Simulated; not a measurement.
Reactions of C2H10OSi2 (`CO[SiH](C)[SiH3]`).

Computed with an electronic-structure code on PBE0-D4/def2-TZVP structures; ΔE is electronic, products minus reactants. CCSD(T)/CBS is the MP2 limit (def2-TZVPP, def2-QZVPP) plus CCSD(T) − MP2 in def2-TZVPP, frozen cores. This one scheme is used for every species. Functionals use def2-TZVPP. For Se outer-core shells are correlated without core-valence functions, which leaves a few kJ/mol of doubt a bond. Scalar relativity is left out up to krypton. Each species was taken in one conformer, which may not be the lowest. Close contacts that the SMILES don't draw, and that count in the energies: H···Al 1.96 Å in `C[SiH]([SiH3])[S][AlH2]`.

```json
{"reaction": "`CO[SiH](C)[SiH3]` + NH₃ → `CO[SiH](N)[SiH3]` + CH₄", "CCSD(T)/CBS(def2) (eV)": "?"}
{"reaction": "`CO[SiH](C)[SiH3]` + `[AlH2][SH]` → `C[SiH]([SiH3])[S][AlH2]` + CH₃OH", "CCSD(T)/CBS(def2) (eV)": "0.16"}
{"reaction": "`CO[SiH](C)[SiH3]` + `C=N` → `C=N[SiH](C)[SiH3]` + CH₃OH", "CCSD(T)/CBS(def2) (eV)": "?"}
{"reaction": "`CO[SiH](C)[SiH3]` + H₂O → `CO[SiH](O)[SiH3]` + CH₄", "CCSD(T)/CBS(def2) (eV)": "-1.11"}
{"reaction": "`CO[SiH](C)[SiH3]` → `CC[SiH2]O[SiH3]`", "CCSD(T)/CBS(def2) (eV)": "-1.61"}
{"reaction": "`CO[SiH](C)[SiH3]` + `NB(F)S` → `CSB(N)F` + `CO[SiH2][SiH3]`", "CCSD(T)/CBS(def2) (eV)": "0.59"}
{"reaction": "`CO[SiH](C)[SiH3]` + `CBO` → `CO[SiH](C)O` + `CB[SiH3]`", "CCSD(T)/CBS(def2) (eV)": "?"}
{"reaction": "`CO[SiH](C)[SiH3]` + H₂ → `CO[SiH2]C` + SiH₄", "CCSD(T)/CBS(def2) (eV)": "-0.26"}
{"reaction": "`CO[SiH](C)[SiH3]` + `O=C(O)[SeH]` → `O=C([SeH])O[SiH3]` + `CO[SiH2]C`", "CCSD(T)/CBS(def2) (eV)": "-0.89"}
{"reaction": "`CO[SiH](C)[SiH3]` → `C[SiH3]` + `CO[SiH]`", "CCSD(T)/CBS(def2) (eV)": "1.85"}
```

Q: Fill in the missing values. (Estimate.)

A: Computed: `CO[SiH](C)[SiH3]` + NH₃ → `CO[SiH](N)[SiH3]` + CH₄: -0.68 eV; `CO[SiH](C)[SiH3]` + `C=N` → `C=N[SiH](C)[SiH3]` + CH₃OH: +0.56 eV; `CO[SiH](C)[SiH3]` + `CBO` → `CO[SiH](C)O` + `CB[SiH3]`: +0.47 eV.

Largest T1 diagnostic: 0.015, for `CO[SiH]`.

Wall times of runs on species here (2 to 15 atoms): PBE0-D4/def2-TZVPP single point (25 runs), 0.05 to 13 s each on 2 to 4 threads, plus one NVIDIA H100 GPU for 4 of the runs; CCSD(T)/def2-QZVPP single point (9 runs), 0.15 to 87 s each on 2 threads, plus one NVIDIA H100 GPU for one of the runs; MP2/def2-QZVPP single point (15 runs), 4.4 to 60 s each on 2 to 4 threads, plus one NVIDIA H100 GPU for 4 of the runs; PBE0-D4/def2-TZVP vibrational analysis (16 runs), 0.15 s to 4.1 min each on 2 to 4 threads. They ran on various AMD EPYC, Arm Neoverse and Intel Xeon processors (where recorded). Some hosts and some GPUs were shared, and the program was a development build.
